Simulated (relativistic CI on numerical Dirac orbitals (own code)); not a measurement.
## Inner-shell lines of Er53+

Method of calculation: Dirac-Coulomb-Breit CI, KLI orbitals optimised for each configuration, model QED, unscaled Slater integrals (own radial code, finite nucleus).

Configuration list (outside the closed core 1s2 2s2): 2p⁶3s²3p³, 2p⁵3s²3p³3d, 2p⁵3s²3p³4s, 2p⁵3s²3p³4d, 2p⁶3s3p⁴, 2p⁵3s3p⁴4s. Levels of other configurations are missing.

The table holds the strongest lines. The upper levels have an inner-shell vacancy. Auger decay, open to those above the ionisation limit, is not computed, and radiative decays to configurations outside the model are missing too. Absolute energies can be off by a few tenths of a per cent, so close lines can change order. LS names give the leading component, which can be well under half, for lower levels too. Brackets number the levels in order of energy.

```
  λ (Å)                    Upper                 Lower   A (s⁻¹)  gA (s⁻¹)
 1.6725  2p⁵3s²3p³3d ²D5/2 [139]  2p⁶3s²3p³ ²P°3/2 [8]  1.24e+15  7.46e+15
1.67185   2p⁵3s²3p³3d ²D5/2 [37]  2p⁶3s²3p³ ²P°3/2 [1]  1.19e+15  7.12e+15
1.67173  2p⁵3s²3p³3d ²F7/2 [106]  2p⁶3s²3p³ ²D°5/2 [3]  8.54e+14  6.83e+15
1.67144   2p⁵3s²3p³3d ²P3/2 [38]  2p⁶3s²3p³ ²P°3/2 [1]  1.63e+15  6.52e+15
1.67098  2p⁵3s²3p³3d ²P1/2 [112]  2p⁶3s²3p³ ²P°1/2 [4]  1.78e+15  3.56e+15
1.67087  2p⁵3s²3p³3d ⁴P5/2 [103]  2p⁶3s²3p³ ⁴S°3/2 [2]  6.99e+14  4.19e+15
1.67087  2p⁵3s²3p³3d ²D3/2 [113]  2p⁶3s²3p³ ²P°1/2 [4]  1.61e+15  6.43e+15
1.67032   2p⁵3s²3p³3d ⁴P1/2 [39]  2p⁶3s²3p³ ²P°3/2 [1]  1.63e+15  3.26e+15
1.66975  2p⁵3s²3p³3d ²D5/2 [110]  2p⁶3s²3p³ ²D°5/2 [3]  1.24e+15  7.43e+15
1.66949  2p⁵3s²3p³3d ⁴P3/2 [104]  2p⁶3s²3p³ ⁴S°3/2 [2]  1.29e+15  5.17e+15
1.66946  2p⁵3s²3p³3d ²P3/2 [141]  2p⁶3s²3p³ ²P°3/2 [8]  1.79e+15  7.15e+15
1.66929  2p⁵3s²3p³3d ²P3/2 [111]  2p⁶3s²3p³ ²D°5/2 [3]  1.59e+15  6.34e+15
1.66703  2p⁵3s²3p³3d ²D5/2 [144]  2p⁶3s²3p³ ²P°3/2 [8]  5.41e+14  3.25e+15
 1.6667  2p⁵3s²3p³3d ²F7/2 [115]  2p⁶3s²3p³ ²D°5/2 [3]  4.71e+14  3.77e+15
1.49951  2p⁵3s²3p³3d ²F7/2 [169]  2p⁶3s²3p³ ²D°5/2 [3]  7.91e+14  6.33e+15
1.49945  2p⁵3s²3p³3d ⁴P3/2 [167]  2p⁶3s²3p³ ⁴S°3/2 [2]  8.43e+14  3.37e+15
1.49876  2p⁵3s²3p³3d ²D3/2 [149]  2p⁶3s²3p³ ²P°3/2 [1]  1.05e+15  4.19e+15
1.49828  2p⁵3s²3p³3d ²D5/2 [150]  2p⁶3s²3p³ ²P°3/2 [1]  1.06e+15  6.33e+15
1.49616  2p⁵3s²3p³3d ²D5/2 [207]  2p⁶3s²3p³ ²P°3/2 [8]  1.07e+15  6.40e+15
1.49612  2p⁵3s²3p³3d ²P3/2 [208]  2p⁶3s²3p³ ²P°3/2 [8]  1.01e+15  4.05e+15
```

Run time: the run behind this took 1.6 s on one thread (processor not recorded).
